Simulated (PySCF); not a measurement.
The PySCF input:
```python
from pyscf import gto, scf, dft, solvent

mol = gto.Mole()
mol.atom = '''
    N     1.93806127   -0.28757513    0.33649633
    Ge    0.15268217   -0.07710321    0.14048698
    F    -0.44395482   -0.75903348    1.64374429
    Cl   -0.34485662    1.94370685    0.08971545
    Cl   -0.78683411   -1.21317737   -1.37334124
    H     2.25194800   -1.22403085    0.55092481
    H     2.53012907    0.11665923   -0.37404260
'''
mol.basis = '6-31g'
mol.verbose = 4
mol.build()

mf = dft.RKS(mol)
mf.xc = 'pbe'
mf = mf.PCM()
mf.with_solvent.method = 'COSMO'
mf.with_solvent.eps = 2.3741
mf.kernel()
mf.analyze()
```

**Question.** Give the number of basis functions at the level PBE/6-31G, COSMO(toluene) run with PySCF.

**Answer.** 75

**Question.** Estimate the dipole moment that PBE/6-31G, COSMO(toluene) returns for this input.

**Answer.** 3.78 D

**Question.** Roughly what does it cost on one core?

**Answer.** very roughly 50 core-seconds.
